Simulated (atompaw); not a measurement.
**Building the PAW (atompaw) potential for C (PBEsol, scalar-relativistic).**

atompaw 4.2.0.5 input, output lines left out:

```
C 6
GGA-PBESOL scalarrelativistic loggrid 1500 logderivrange -3 5 201
2 2 0 0 0 0
2 1 2
0 0 0
c
v
v
1
2.85 2.50 2.55 2.20
y
-0.5
n
y
0.45
n
bloechl besselshape
2 0 ultrasoft
```

All-electron outer shells of the reference configuration (PBEsol, scalar-relativistic, ld1.x):

| shell | level (eV) | outermost node (bohr) | outermost maximum (bohr) |
| --- | --- | --- | --- |
| 1s | -272.04 | – | 0.18 |
| 2s | -13.65 | 0.38 | 1.22 |
| 2p | -5.23 | – | 1.20 |

Problem. Does the generator finish with these settings?

Solution. Yes, a potential is produced.

Problem. Estimate the cutoffs (Ry, on a coarse ladder) from which the occupation-weighted sum of valence levels, in a spherical-Bessel basis at the reference potential, stays within 10 and 1 mRy of its value at 400 Ry.

Solution. 12 Ry and 15 Ry.

Problem. Does the potential have ghost states?

Solution. No extra level below or beside the all-electron valence levels (s, p, d, f tested).

Problem. Is the overlap operator S = 1 + Σ q|β⟩⟨β| positive definite (Bessel basis up to 400 Ry)?

Solution. Yes: its lowest eigenvalue is 0.70 (s channel).

Problem. Which valence shell sets the plane-wave cutoff?

Solution. 2p: its level needs 15 Ry to come within 1 mRy, against 10 Ry for 2s.

Time and hardware: the atompaw run behind this took 1.4 s of wall time on one thread (processor not recorded).
